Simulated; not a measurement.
# A basis-limit estimate, worked out

An elementary step of CH8OSSi, closed shell (CH₆OSSi ([CH3][O][SiH2][SH]) + H₂ → CH₆OSi ([CH3][O][SiH3]) + H₂S; Si–S, H–H broken or loosened, Si–H, S–H formed or tightened). “Start” and “end” are the PBE0-D4/def2-TZVP structures reached by relaxing down either side of its saddle point, with the molecules still in contact.

Program: an electronic-structure code. Basis: def2-TZVPP and def2-QZVPP. Cores are frozen in the correlated methods.

Energies in eV:

| quantity | end | start |
| --- | --- | --- |
| Hartree–Fock, triple zeta (X = 3) | -21876.55711 | -21876.87324 |
| Hartree–Fock, quadruple zeta (X = 4) | -21877.28502 | -21877.60414 |
| MP2 correlation, X = 3 | -20.13149 | -20.34457 |
| MP2 correlation, X = 4 | -21.67298 | -21.91319 |
| CCSD(T) correlation, X = 3 | -22.53625 | -22.66170 |

Task: Work out the step energy at the basis limit: extrapolate Hartree–Fock as E(X) = E∞ + A exp(−7.88 √X) and the MP2 correlation as E(X) = E∞ + B X^−2.97 (the exponents that Neese and Valeev fitted for def2-TZVPP and QZVPP), then add CCSD(T) − MP2 in triple zeta.

Result: Each step is linear, so take the differences first (end − start): Hartree–Fock 0.31613 (X = 3) and 0.31912 (X = 4); MP2 correlation 0.21308 and 0.24021; CCSD(T) correlation 0.12545.
Two points give E∞ = E(4) + w [E(4) − E(3)], with w = 1/(exp(7.88 (2 − √3)) − 1) = 0.1377 for Hartree–Fock and w = 1/((4/3)^2.97 − 1) = 0.7407 for the correlation.
Hartree–Fock: 0.31912 + 0.1377 × 0.00299 = 0.3195 eV.
MP2 correlation: 0.24021 + 0.7407 × 0.02713 = 0.2603 eV.
CCSD(T) − MP2: 0.12545 − 0.21308 = -0.0876 eV.
Sum: 0.3195 + 0.2603 + (-0.0876) = 0.4922 eV, or 11.35 kcal/mol. Plain CCSD(T) in triple zeta gives 0.4416 eV, so the larger basis shifts the result by 0.0506 eV.

T1 diagnostic: at most 0.013.

Labels in which every atom is bracketed show which atoms are joined, not bond orders.

For scale, one of the runs: CCSD(T)/def2-TZVPP, 258 basis functions, launched by `dft run in.yaml --threads 4 --pin off --events-out ev --progress --plain --max-ram 9574MiB`. Time: 70 s of wall clock on 4 CPU threads of an Intel Xeon Platinum 8488C; the host was shared. Peak host memory: 5.7 GiB.
